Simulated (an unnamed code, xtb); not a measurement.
**Relative energy of two isomers of C2H8MgSi**

Structure a: `C[SiH2][CH2][MgH]`, a singlet. Structure b: `C[SiH](C)[MgH]`, a singlet. Both are isolated molecules in the gas phase, relaxed with PBE0-D3(BJ)/def2-SVP; the shapes shown needn't be the lowest conformers.

a (Å):

```csv
atom,x (Å),y (Å),z (Å)
C,2.0501,0.8850,0.3213
C,0.0607,-1.5287,0.7999
Mg,-1.5745,-2.2572,1.8924
Si,0.5815,0.1934,1.2782
H,1.8274,0.9223,-0.7568
H,2.9382,0.2487,0.4612
H,2.3023,1.9038,0.6547
H,0.9167,0.2257,2.7456
H,-0.5808,1.1344,1.1044
H,0.9148,-2.2191,0.9358
H,-0.1943,-1.5470,-0.2768
H,-2.9003,-2.8924,2.7541
```

b (Å):

```yaml
atoms:
  - { symbol: C, position_ang: [-1.4666, 1.4147, -0.8615] }
  - { symbol: C, position_ang: [-0.2076, -0.6026, 1.0858] }
  - { symbol: Mg, position_ang: [2.2050, 2.0348, -0.1677] }
  - { symbol: Si, position_ang: [0.1353, 0.4794, -0.4405] }
  - { symbol: H, position_ang: [-1.3649, 1.9922, -1.7935] }
  - { symbol: H, position_ang: [-1.7392, 2.1174, -0.0582] }
  - { symbol: H, position_ang: [-2.3035, 0.7093, -0.9913] }
  - { symbol: H, position_ang: [0.3779, -0.4742, -1.5854] }
  - { symbol: H, position_ang: [-0.4285, 0.0162, 1.9699] }
  - { symbol: H, position_ang: [0.6544, -1.2427, 1.3301] }
  - { symbol: H, position_ang: [-1.0753, -1.2587, 0.9077] }
  - { symbol: H, position_ang: [3.5683, 3.0565, 0.0090] }
```

Problem. Estimate which is lower in electronic energy at CCSD(T)/def2-SVP + ΔMP2/def2-TZVPP, and by roughly how much.

Solution. Too close to call at this level: CCSD(T)/def2-SVP + ΔMP2/def2-TZVPP gives E(b) − E(a) = +1.12 kJ/mol.

How the difference moves with the method:

| level | geometry | E(b) − E(a) (kJ/mol) | departure from the last row (kJ/mol) | job, with rough time for the two |
| --- | --- | --- | --- | --- |
| PBE0-D3(BJ)/def2-SVP | PBE0-D3(BJ)/def2-SVP | −13.21 | −14.34 | optimisation, 51 s |
| HF/def2-SVP | PBE0-D3(BJ)/def2-SVP | −5.38 | −6.50 | part of the CCSD(T) run |
| MP2/def2-SVP | PBE0-D3(BJ)/def2-SVP | +1.79 | +0.66 | part of the CCSD(T) run |
| CCSD(T)/def2-SVP | PBE0-D3(BJ)/def2-SVP | −5.75 | −6.87 | single point |
| CCSD(T)/def2-SVP + ΔMP2/def2-TZVPP | PBE0-D3(BJ)/def2-SVP | +1.12 |  | single point, 39 s |

As drawn, b has 1 Mg–Si, 1 C–H in place of 1 C–Mg, 1 Si–H.

The largest departure from CCSD(T)/def2-SVP + ΔMP2/def2-TZVPP is that of PBE0-D3(BJ)/def2-SVP, 14.34 kJ/mol. Levels run at GFN2-xTB geometries aren't shown. The last row adds to CCSD(T) the change of the MP2 difference between the two basis sets, here +6.87 kJ/mol.

With harmonic frequencies from PBE0-D3(BJ)/def2-SVP (ideal gas, rigid rotor, one conformer each, 200 K, 1 atm): the zero-point term adds +8.05 kJ/mol; ΔH is +9.53 and ΔG +9.36 kJ/mol.

The correlated steps freeze 8 core orbitals; the last core shell of Mg is correlated, in a basis made for valence electrons. Programs: unnamed code; the last row on 2 threads of Arm Neoverse V1 on a shared host.

Cost: 14 timed runs behind this (inputs of 12 atoms), on 2 threads of Arm Neoverse V1. The machines were shared, so the times are rough. The unnamed code was a development build.
